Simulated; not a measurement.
All-electron atom: the lawrencium ion Lr86+ in [Ne] 3s2 3p5.

Calculated with a radial shooting solver on a logarithmic mesh with Libxc functionals: scalar-relativistic Kohn-Sham, PBEsol, spin-polarised, spherical densities, finite nucleus; open shells are filled with parallel spins first (spin-orbit coupling, left out, can overturn this in heavy ions); Fermi nuclear charge, rms radius 5.95 fm (estimated from 0.836 A^(1/3) + 0.57 fm).

Energy parts (eV):
| part | energy |
|---|---|
| total | -744721.32 |
| kinetic | 982870.95 |
| electron-nucleus | -1778410.76 |
| Hartree | 57990.84 |
| exchange-correlation | -7172.35 |

Orbitals (lengths in bohr, moments of r in powers of bohr; <r^-3> diverges for s and p1/2):
| orbital | occ. | eigenvalue (eV) | <r^-3> | <1/r> |
|---|---|---|---|---|
| 1s up | 1 | -162082.4 | - | 153.0 |
| 1s down | 1 | -162076.5 | - | 153.0 |
| 2s up | 1 | -38216.85 | - | 36.41 |
| 2s down | 1 | -38212.60 | - | 36.41 |
| 2p up | 3 | -31977.93 | 79520 | 28.22 |
| 2p down | 3 | -31972.20 | 79510 | 28.21 |
| 3s up | 1 | -15055.19 | - | 14.04 |
| 3s down | 1 | -15040.86 | - | 14.03 |
| 3p up | 3 | -13284.54 | 23330 | 11.77 |
| 3p down | 2 | -13270.36 | 23330 | 11.76 |
| 3d up | 0 | -12238.65 | 2375 | 10.75 |
| 3d down | 0 | -12226.48 | 2377 | 10.76 |
| 4s up | 0 | -7875.094 | - | 7.196 |
| 4s down | 0 | -7869.520 | - | 7.192 |

The highest occupied level is 3p down at -13270.4 eV. Spin moment in Bohr magnetons: 1. For comparison, the ionisation energy in NIST's Atomic Spectra Database is 12890 eV (theoretical). In exact Kohn-Sham theory the highest level is minus the ionisation energy, but local and semilocal functionals leave it too shallow, through self-interaction and a potential that decays too fast; potentials with the right tail come closer. The electron density at the nucleus is 1.769e+07 e/bohr^3 (large components only). Summed over all electrons, <r^2> = 0.1395 bohr^2, which gives a Langevin (diamagnetic) susceptibility term of -0.11 x 10^-6 cm^3/mol. The spin density at the nucleus is -269.1 e/bohr^3 (1s -428.8, 2s 102.8, 3s 56.9).

The calculation behind this needed 0.12 s (wall time) on one thread (processor not recorded).
